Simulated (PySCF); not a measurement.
**Calculated NMR data**

- GFN2-xTB geometry
- σ from GIAO-PBE0/pcSseg-1
- code: PySCF 2.14
- gas phase, rapidly exchanging positions averaged, one conformer, non-relativistic

References, each an isolated molecule treated in the same way: TMS for ¹H and ¹³C. Splittings of carbon signals by F and P are missing where no couplings were computed. Where no couplings were computed, multiplicities follow the n + 1 count of equivalent neighbours, and m marks all less simple cases (inequivalent or close neighbours, rings, F or P nearby). Shifts are as computed. Against solution values, carbons near 30 ppm lie about +3 ppm off and those near 130 ppm about +5 ppm. Of 1211 compounds with measured shifts, 218 miss one by over three times the rms of a fit or turn the order of signals round; such compounds aren't used in these exercises.

Compound 1 (C₇H₇FO₂). ¹H NMR (500 MHz, computed): δ 6.37 (s, 1H), 2.59 (s, 3H), 2.47 (s, 3H). ¹³C{¹H} NMR (computed): δ 164.9 (C), 157.0 (C), 151.5 (C), 140.9 (C), 120.2 (CH), 16.8 (CH3), 15.2 (CH3). Structure: SMILES FC(C1=C(C)C=C(C)O1)=O.

Compound 2 (C₆H₉N₃O). ¹H NMR (500 MHz, computed): δ 4.36 (s, 3H), 2.78 (s, 3H), 2.59 (s, 3H). ¹³C{¹H} NMR (computed): δ 192.7, 151.8, 137.7, 40.1, 33.5, 17.6. Structure: `CC(=O)c1c(C)nnn1C`.

Compound 3 (C₆H₉N₃O). ¹H NMR (500 MHz, computed): δ 8.18 (s, 1H), 4.89 (q, 2H), 2.71 (s, 3H), 1.42 (t, 3H). ¹³C{¹H} NMR (computed): δ 193.0 (C), 143.5 (CH), 138.4 (C), 46.7 (CH2), 30.9 (CH3), 19.0 (CH3). Structure: `CCn1nncc1C(C)=O`.

Compound 4 (C₇H₁₅P). ¹H NMR (500 MHz, computed): δ 2.23 (m, 2H), 2.15 (m, 1H), 2.06 (m, 1H), 1.93 (m, 1H), 1.70 (m, 2H), 1.18 (m, 6H), -0.09 (m, 2H). ¹³C{¹H} NMR (computed): δ 38.5 (CH), 21.3 (CH2), 19.7 (CH2), 15.3 (CH3), -10.5 (CH2). Structure: `C=P(C)(C)C1CCC1`.

Time and hardware: 4 timed runs behind this (PBE0/pcSseg-1 NMR shielding; inputs of 17 to 23 atoms) took 33 to 52 s of wall time each, on one thread of various Arm Neoverse and Intel Xeon processors. The hosts were shared, so the times are rough.
